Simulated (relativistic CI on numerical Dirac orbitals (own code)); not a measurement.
**Calculated levels, Fl⁴⁵⁺**

Calculated at this level of theory: Dirac-Coulomb-Breit CI, orbitals from a KLI potential per configuration, QED by a radiative potential, unscaled Slater integrals (own radial code, finite nucleus).

Configuration list (outside the closed core [Kr] 4d10 4f14): 5s²5p⁶5d, 5s²5p⁶5f, 5s²5p⁵5d², 5s²5p⁶5g, 5s²5p⁵5d5f, 5s²5p⁶6s, 5s5p⁶5d², 5s²5p⁵5d5g, 5s²5p⁶6p, 5s5p⁶5d5f, 5s²5p⁶6d, 5s²5p⁵5d6s, 5s5p⁶5d5g, 5s²5p⁶6f, 5s²5p⁵5d6p, 5s²5p⁶7s, 5s²5p⁶6g, 5s²5p⁶7p, 5s5p⁶5f6s, 5s²5p⁵5d6d, 5p⁶5d³, 5p⁵5d⁴, 5p⁵5d³5f, 5p⁶5d5f², 5p⁶5f³, 5p⁵5d²5f², 5p⁶5f²5g, 5p⁵5d5f³, 5p⁶5f²6s, 5s5p⁶5f², 5s5p⁵5f³. Double excitations out of closed p, d and f shells are left out; levels of such configurations are missing from the list, as are those of other unlisted configurations, and high levels can miss mixing partners. These lack a partner that the ground configuration has and come out too high: 5s²5p⁵5d5g, 5s²5p⁵5d6s, 5s²5p⁵5d6p, 5s²5p⁵5d6d, 5s²5p⁶6p.

The lowest level is 5s²5p⁶5d ²D3/2, with 100 % of that term; Hund's rules for 5s²5p⁶5d give ²D with J = 3/2, in agreement.

```tsv
No.	Configuration	Term	J	E (eV)	%	Next component (%)	Landé g
1	5s²5p⁶5d	²D	3/2	0.000	100		0.794
2	5s²5p⁶5d	²D	5/2	46.783	100		1.196
3	5s²5p⁵5d²	⁴D°	3/2	170.598	36	26 ⁴F°	0.957
4	5s²5p⁵5d²	⁴D°	1/2	172.381	79	18 ²P°	0.168
5	5s²5p⁵5d²	⁴F°	5/2	174.192	33	24 ²D°	1.010
6	5s²5p⁵5d²	²G°	7/2	175.290	35	28 ⁴G°	1.023
7	5s²5p⁵5d²	²P°	3/2	182.820	34	20 ⁴P°	1.324
8	5s²5p⁵5d²	⁴D°	5/2	214.553	47	23 ⁴P°	1.288
9	5s²5p⁵5d²	⁴G°	9/2	217.495	69	19 ²G°	1.172
10	5s²5p⁵5d²	⁴F°	7/2	218.309	41	33 ⁴D°	1.252
11	5s²5p⁵5d²	⁴D°	3/2	220.257	46	34 ²D°	1.100
12	5s²5p⁵5d²	⁴P°	5/2	220.507	36	36 ²F°	1.198
13	5s²5p⁵5d²	²H°	11/2	221.544	73	27 ⁴G°	1.134
14	5s²5p⁵5d²	²G°	7/2	222.207	45	31 ²F°	1.069
15	5s²5p⁵5d²	²S°	1/2	224.008	35	30 ⁴P°	1.625
16	5s²5p⁵5d²	²F°	7/2	226.419	32	32 ²G°	1.134
17	5s²5p⁵5d²	⁴D°	5/2	226.787	46	41 ²D°	1.242
18	5s²5p⁵5d²	⁴S°	3/2	227.976	37	29 ²D°	1.459
19	5s²5p⁵5d²	²G°	9/2	228.841	65	20 ²H°	1.097
20	5s²5p⁵5d²	²F°	5/2	236.607	68	18 5s²5p⁶5f ²F°	0.876
21	5s²5p⁵5d²	²D°	3/2	241.780	46	25 ⁴F°	0.867
22	5s²5p⁵5d²	²P°	1/2	246.773	76	19 ⁴D°	0.643
23	5s²5p⁵5d²	⁴G°	11/2	263.943	73	27 ²H°	1.220
24	5s²5p⁵5d²	²F°	7/2	265.871	41	32 ⁴D°	1.214
25	5s²5p⁵5d²	²D°	5/2	266.458	53	18 ⁴P°	1.211
26	5s²5p⁵5d²	⁴F°	9/2	268.370	50	42 ²G°	1.204
27	5s²5p⁵5d²	²P°	1/2	271.972	59	27 ²S°	1.113
28	5s²5p⁵5d²	²F°	7/2	275.779	39	29 ⁴D°	1.197
29	5s²5p⁶5f	²F°	5/2	278.468	76	12 5s²5p⁵5d² ²F°	0.888
30	5s²5p⁵5d²	²P°	3/2	280.662	56	22 ²D°	1.285
31	5s²5p⁵5d²	²P°	3/2	291.231	56	17 ²D°	1.286
32	5s²5p⁶5f	²F°	7/2	293.827	59	18 5s²5p⁵5d² ²F°	1.135
33	5s²5p⁵5d²	²D°	5/2	294.289	53	15 ²F°	1.145
34	5s²5p⁶6s	²S	1/2	366.431	100		1.997
35	5s²5p⁶6p	²P°	1/2	426.106	99		0.661
36	5s²5p⁵5d5f	⁴G	5/2	429.730	86	10 ²F	0.615
37	5s²5p⁵5d5f	⁴G	7/2	436.736	43	33 ⁴H	0.884
38	5s²5p⁵5d5f	²I	11/2	436.991	46	33 ⁴I	0.970
39	5s²5p⁵5d5f	⁴H	9/2	439.881	33	29 ²H	0.921
40	5s²5p⁵5d5f	⁴F	3/2	439.894	32	25 ²D	0.882
41	5s²5p⁵5d5f	⁴D	1/2	440.319	66	30 ²P	0.279
42	5s²5p⁵5d5f	²D	5/2	441.010	30	28 ⁴F	1.033
43	5s²5p⁵5d5f	²F	7/2	443.318	32	27 ²G	1.036
44	5s²5p⁵5d5f	⁴F	3/2	446.223	71	14 ⁴D	0.579
45	5s²5p⁵5d5f	⁴F	5/2	447.387	37	23 ⁴G	0.948
```

Energies count from the lowest computed level; ° marks odd parity.

The mean weight of the leading LS term, summed over parents, in these 45 levels is 55 %, and that of the leading jj configuration (from the same eigenvectors) 95 %, so jj coupling describes them better and the LS labels are nominal.

At this charge energies of transitions that change n are usually good to better than 1 %, and those within a shell (Δn = 0) to a few per cent.

LS names give the leading component of a level, which can be under half, so a name can repeat, a term be missing and a line seem to break the LS rules.

Cost: the run behind this needed 15 s on one thread of Arm Neoverse V1. The host was shared with other jobs, which can slow a run.
